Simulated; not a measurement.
The numbers below are computed, except where a source is named.
Md I, 101 electrons, occupied as [Rn] 5f13 7s1.75 7p0.25 (fractional occupations, a model configuration). Code: a radial shooting solver on a logarithmic mesh with Libxc functionals. Model: scalar-relativistic Kohn-Sham, HCTH/407, spin-polarised, spherical densities, finite nucleus; open shells are filled with parallel spins first (spin-orbit coupling, left out, can overturn this in heavy ions); Fermi nuclear charge, rms radius 5.89 fm (estimated from 0.836 A^(1/3) + 0.57 fm).

Local quantities along the radius. ELF = 1/(1 + alpha^2) is the electron localisation function; alpha = (tau - tau_W)/tau_unif compares the Pauli kinetic energy density with that of the uniform gas (summed over spins); -r V(r) is the screened charge that the Kohn-Sham potential of spin up presents (atomic units); 4 pi r^2 rho is in e/bohr. tau is taken from the large components.

r (bohr)	ELF	alpha	-r V(r)	4 pi r^2 rho
0.0005872	1.000	0.01489	100.6	19.20
0.0008282	1.000	0.01759	100.4	29.33
0.001159	1.000	0.02154	100.1	43.37
0.001622	0.999	0.02778	99.76	62.26
0.002288	0.999	0.03870	99.26	86.49
0.003201	0.997	0.05864	98.57	112.8
0.00448	0.990	0.09997	97.64	136.6
0.006319	0.961	0.2005	96.36	150.2
0.008842	0.828	0.4552	94.68	147.1
0.01247	0.483	1.034	92.41	133.7
0.01745	0.339	1.396	89.56	134.5
0.02442	0.557	0.8922	85.95	167.6
0.03445	0.747	0.5813	81.27	203.2
0.04821	0.585	0.8426	75.64	186.0
0.068	0.353	1.353	68.75	162.8
0.09516	0.640	0.7497	60.96	196.3
0.1332	0.593	0.8277	52.32	172.3
0.1878	0.348	1.370	42.90	130.3
0.2628	0.702	0.6517	33.69	149.4
0.3678	0.463	1.077	25.25	85.54
0.5188	0.438	1.132	17.75	53.82
0.726	0.614	0.7928	11.54	46.35
1.024	0.452	1.100	6.776	25.30
1.433	0.509	0.9815	3.885	12.88
2.005	0.342	1.387	2.220	4.559
2.829	0.121	2.694	1.277	1.265
3.958	0.398	1.230	0.9498	0.5649
5.539	0.538	0.9261	0.6311	0.2213
7.813	0.122	2.688	0.5445	0.05634
10.93	0.014	8.512	0.3210	0.007514
15.42	0.002	20.15	0.4205	0.0009883

On this mesh the ELF has minima near r = 0.017, 0.068, 0.19, 0.44, 1.0, 2.8 bohr, which separate the shells, and maxima near 0.034 (0.75), 0.11 (0.70), 0.26 (0.70), 0.61 (0.62), 1.4 (0.51), 4.7 (0.60).

The calculation behind this took 0.64 s on one thread (processor not recorded).
